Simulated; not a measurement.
All-electron atom: Br II in [Ar] 3d10 4s2 4p4. Calculated with a radial shooting solver on a logarithmic mesh with Libxc functionals: Dirac Kohn-Sham, LDA (Slater exchange, Perdew-Wang correlation), spin-unpolarised, spherical densities, finite nucleus; open shells fill j = l - 1/2 first; Fermi nuclear charge, rms radius 4.1629 fm.

X-ray form factor f0, the Fourier transform of the density (f0(0) = 34):

| sin(theta)/lambda (1/angstrom) | f0 (electrons) |
|---|---|
| 0.05 | 33.439 |
| 0.1 | 31.936 |
| 0.15 | 29.903 |
| 0.2 | 27.748 |
| 0.25 | 25.722 |
| 0.3 | 23.913 |
| 0.4 | 20.857 |
| 0.5 | 18.251 |
| 0.6 | 15.906 |
| 0.8 | 11.997 |
| 1 | 9.287 |
| 1.25 | 7.305 |
| 1.5 | 6.225 |
| 2 | 4.922 |

Time and hardware: the run behind this took 0.13 s on one thread (processor not recorded).
